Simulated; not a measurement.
Values are calculated unless marked as measured or tabulated.
All-electron atom: Hf4+ in [Xe] 4f14.

Code: a radial shooting solver on a logarithmic mesh with Libxc functionals. Model: scalar-relativistic Kohn-Sham, PBE, spin-polarised, spherical densities, finite nucleus; Fermi nuclear charge, rms radius 5.347 fm.

Energy parts (eV):
| part | energy |
|---|---|
| total | -410166.44 |
| kinetic | 449270.72 |
| electron-nucleus | -1008949.56 |
| Hartree | 157850.99 |
| exchange-correlation | -8338.59 |

Orbitals (lengths in bohr, moments of r in powers of bohr; r(max) is where P^2 peaks):
orbital,occ.,eigenvalue (eV),<1/r>,r(max)
1s,2,-65306.77,83.78,0.01190
2s,2,-11203.64,19.56,0.06807
2p,6,-9844.647,17.85,0.05567
3s,2,-2584.484,7.239,0.1921
3p,6,-2178.304,6.712,0.1898
3d,10,-1697.030,6.350,0.1546
4s,2,-553.4945,3.066,0.4374
4p,6,-420.2273,2.792,0.4582
4d,10,-247.8460,2.475,0.4710
4f,14,-57.9205,1.925,0.4547
5s,2,-107.8403,1.182,1.013
5p,6,-75.7082,0.9998,1.150

The highest occupied level is 4f at -57.920 eV. Summed over all electrons, <r^2> = 28.77 bohr^2, which gives a Langevin (diamagnetic) susceptibility term of -22.8 x 10^-6 cm^3/mol.

Cost: the run behind this took 0.34 s of wall time on one thread of Arm Neoverse N1. The host was shared with other jobs.
